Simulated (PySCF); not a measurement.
**Question.** Give a PBE0-D3(BJ)/def2-SVP geometry of `C=C[SiH2]CCl`.

**Answer.** 
Z-matrix in Å and degrees, rows numbered from 1:
```
C 
C   1  1.3380
Si  2  1.8650  1  123.58
C   3  1.8965  2  109.75  1  -126.24
Cl  4  1.7950  3  109.03  2   -60.03
H   1  1.0959  2  121.75  3    -0.22
H   1  1.0960  2  122.14  3   179.80
H   2  1.0979  1  118.64  3  -179.55
H   3  1.4979  2  109.42  1    -6.59
H   3  1.4941  2  111.77  1   114.70
H   4  1.0998  3  112.23  2  -179.44
H   4  1.0998  3  111.67  2    58.82
```

Si3 (SiH2 silicon) is tetrahedral (angles from 107.4° to 111.8°). The C–Si distances run from 1.865 Å (C2–Si3, drawn single) to 1.897 Å (Si3–C4, drawn single), a spread of 0.032 Å.

The calculation used PySCF 2.14.0, PBE0-D3(BJ)/def2-SVP geometry optimisation, gas phase.

Point group: C1 (no symmetry element, even within 0.4 Å). Not checked by PBE0-D3(BJ)/def2-SVP frequencies. The numbers are those of one conformer (C1–C2–Si3–C4 -126°, C2–Si3–C4–Cl5 -60°).

Timing: the PBE0-D3(BJ)/def2-SVP geometry optimisation behind this (12 atoms in its input) took 26 s (wall time) on one thread of Arm Neoverse V2, with a peak memory of 0.46 GiB. The host was shared, so the time is rough.
